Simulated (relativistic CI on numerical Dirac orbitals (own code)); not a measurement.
## Electric-dipole lines of Bk⁶²⁺

Calculated at this level of theory: Dirac-Coulomb-Breit CI, separate exchange-only KLI orbitals for each configuration, QED by a radiative potential, unscaled Slater integrals (own radial code, finite nucleus).

Configuration list (outside the closed core [Ar] 3d10): 4s2 4p5, 4s2 4p4 4d, 4s 4p6, 4s2 4p4 4f, 4s 4p5 4d, 4s 4p5 4f, 4s2 4p3 4d 4f, 4s 4p4 4d2, 4p6 4d, 4p6 4f, 4s 4p4 4f2, 4p5 4d 4f, 4s2 4p4 5s, 4s2 4p3 4f 5s, 4s2 4p4 5p, 4s 4p4 4d 5s, 4p6 5s, 4s2 4p4 5d, 4s 4p5 5s, 4s2 4p4 5f, 4s 4p5 5p, 4s2 4p4 5g, 4p5 4f 5s, 4s 4p5 5d, 4s2 4p4 6s, 4s 4p5 5f, 4s2 4p4 6p, 4s2 4p3 4d2, 4s2 4p2 4d3, 4s2 4p2 4d2 4f, 4s 4p3 4d3, 4s 4p3 4d2 4f, 4s2 4p2 4d2 5s, 4p5 4d2, 4p4 4d3, 4p4 4d2 4f, 4p4 4d2 5s, 4p5 4d 5s, 4p4 4d 4f 5s, 4p4 4d 5s2, 4s2 4p3 5s2, 4s2 4p2 4d 5s2, 4s2 4p2 4f 5s2, 4s 4p3 4d 5s2, 4s 4p3 4f 5s2. Double excitations out of closed p, d and f shells are left out; levels of such configurations are missing from the list, as are those of other unlisted configurations, and high levels can miss mixing partners. These lack a partner that the ground configuration has and come out too high: 4s2 4p4 5p, 4s2 4p4 5d, 4s 4p5 5s, 4s2 4p4 5f, 4s 4p5 5p.

| λ vac (nm) | Lower | Upper | A (s⁻¹) | gf | Branching (%) |
| --- | --- | --- | --- | --- | --- |
| 1.7960 | 4s2 4p3 4d2 2G°_7/2 [17] | 4s2 4p2 4d3 2D_5/2 [351] | 1.39e+13 | 4.03e+00 | 63.4 |
| 1.8102 | 4s2 4p4 4d 4D_3/2 [2] | 4s2 4p3 4d2 4P°_1/2 [136] | 1.64e+13 | 1.61e+00 | 83.8 |
| 1.8133 | 4s2 4p4 4d 4D_5/2 [3] | 4s2 4p3 4d2 4D°_3/2 [139] | 1.31e+13 | 2.59e+00 | 69.1 |
| 1.8146 | 4s2 4p4 4d 2D_3/2 [6] | 4s2 4p3 4d2 2D°_3/2 [151] | 1.50e+13 | 2.97e+00 | 87.5 |
| 1.8168 | 4s2 4p4 4d 2F_7/2 [5] | 4s2 4p3 4d2 2D°_5/2 [140] | 1.10e+13 | 3.27e+00 | 69.1 |
| 1.8207 | 4s2 4p4 4d 2F_7/2 [5] | 4s2 4p3 4d2 2F°_7/2 [137] | 1.53e+13 | 6.08e+00 | 84.5 |
| 1.8207 | 4s2 4p4 4d 4F_9/2 [8] | 4s2 4p3 4d2 4D°_7/2 [219] | 1.46e+13 | 5.80e+00 | 98.7 |
| 1.8228 | 4s2 4p4 4d 2D_5/2 [12] | 4s2 4p3 4d2 2P°_3/2 [240] | 1.30e+13 | 2.58e+00 | 79.4 |
| 1.8271 | 4s2 4p4 4d 2F_7/2 [7] | 4s2 4p3 4d2 4P°_5/2 [216] | 1.43e+13 | 4.29e+00 | 97.5 |
| 1.8271 | 4s2 4p4 4d 4D_5/2 [3] | 4s2 4p3 4d2 2D°_5/2 [134] | 6.75e+12 | 2.03e+00 | 64.7 |
| 1.8321 | 4s2 4p4 4d 4F_9/2 [8] | 4s2 4p3 4d2 2G°_9/2 [215] | 6.93e+12 | 3.49e+00 | 81.7 |
| 1.8364 | 4s2 4p4 4d 2D_5/2 [10] | 4s2 4p3 4d2 2D°_5/2 [229] | 1.31e+13 | 3.97e+00 | 88.1 |
| 1.8372 | 4s2 4p4 4d 2D_5/2 [10] | 4s2 4p3 4d2 2F°_7/2 [228] | 1.12e+13 | 4.52e+00 | 96.8 |
| 1.8373 | 4s2 4p4 4d 2P_1/2 [9] | 4s2 4p3 4d2 2D°_3/2 [221] | 1.18e+13 | 2.38e+00 | 95.4 |
| 1.8384 | 4s2 4p5 2P°_3/2 [1] | 4s2 4p4 4d 2P_1/2 [58] | 1.76e+13 | 1.78e+00 | 100.0 |
| 1.8404 | 4s2 4p4 4d 2F_7/2 [7] | 4s2 4p3 4d2 4F°_7/2 [211] | 9.20e+12 | 3.74e+00 | 92.9 |
| 1.8411 | 4s2 4p4 4d 4F_9/2 [8] | 4s2 4p3 4d2 4G°_11/2 [212] | 1.04e+13 | 6.34e+00 | 100.0 |
| 1.8417 | 4s2 4p4 4d 2F_7/2 [7] | 4s2 4p3 4d2 2G°_9/2 [210] | 7.71e+12 | 3.92e+00 | 77.1 |
| 1.8437 | 4s2 4p5 2P°_3/2 [1] | 4s2 4p4 4d 2P_3/2 [56] | 1.08e+13 | 2.21e+00 | 99.9 |
| 1.8476 | 4s2 4p5 2P°_3/2 [1] | 4s2 4p4 4d 2D_5/2 [55] | 1.11e+13 | 3.40e+00 | 100.0 |
| 1.8653 | 4s2 4p3 4d2 2G°_7/2 [17] | 4s2 4p2 4d3 2G_7/2 [324] | 8.44e+12 | 3.52e+00 | 86.5 |
| 1.9128 | 4s2 4p4 4d 4D_5/2 [3] | 4s2 4p3 4d2 4H°_7/2 [116] | 3.28e+12 | 1.44e+00 | 87.5 |
| 2.0754 | 4s2 4p3 4d2 2G°_7/2 [17] | 4s 4p4 4d2 2G_7/2 [282] | 6.20e+12 | 3.20e+00 | 62.9 |
| 3.2605 | 4s2 4p4 4d 2F_7/2 [5] | 4s2 4p4 4f 4G°_9/2 [39] | 3.00e+12 | 4.78e+00 | 99.4 |
| 3.3276 | 4s2 4p4 4d 4D_5/2 [3] | 4s2 4p4 4f 4F°_7/2 [38] | 1.70e+12 | 2.26e+00 | 93.0 |
| 3.5376 | 4s2 4p5 2P°_3/2 [1] | 4s2 4p4 4d 2D_5/2 [12] | 2.26e+12 | 2.54e+00 | 100.0 |
| 3.5484 | 4s2 4p4 4d 2F_7/2 [7] | 4s2 4p3 4d2 4F°_9/2 [54] | 9.73e+11 | 1.84e+00 | 49.0 |
| 3.5887 | 4s2 4p5 2P°_3/2 [1] | 4s2 4p4 4d 2P_3/2 [11] | 1.56e+12 | 1.21e+00 | 100.0 |
| 3.6301 | 4s2 4p4 4d 2D_5/2 [12] | 4s2 4p3 4d2 2F°_7/2 [61] | 2.86e+12 | 4.53e+00 | 81.1 |
| 3.6567 | 4s2 4p4 4d 4F_9/2 [8] | 4s2 4p3 4d2 4G°_11/2 [51] | 1.21e+12 | 2.91e+00 | 100.0 |

Terms are leading LS components. Brackets give the number of a level in order of energy, since labels repeat. The list gives strong lines, with weight on those to low levels, without lines whose two gauges differ by over a factor of 2.5, among the lowest 400 of 9441 levels, so that lines to higher ones, which can be the strongest, are missing. Levels whose partners in the same complex of configurations lie outside the list can be far off, and so can their lines. Rates are taken at the computed energies, electric ones in the length gauge.

At this charge energies of transitions that change n are usually good to better than 1 %, and those within a shell (Δn = 0) to a few per cent.

LS names give the leading component of a level, which can be under half, so a name can repeat, a term be missing and a line seem to break the LS rules.

The calculation behind this took 17 s on one thread of Intel Xeon Platinum 8488C (Sapphire Rapids). The host was shared with other jobs.
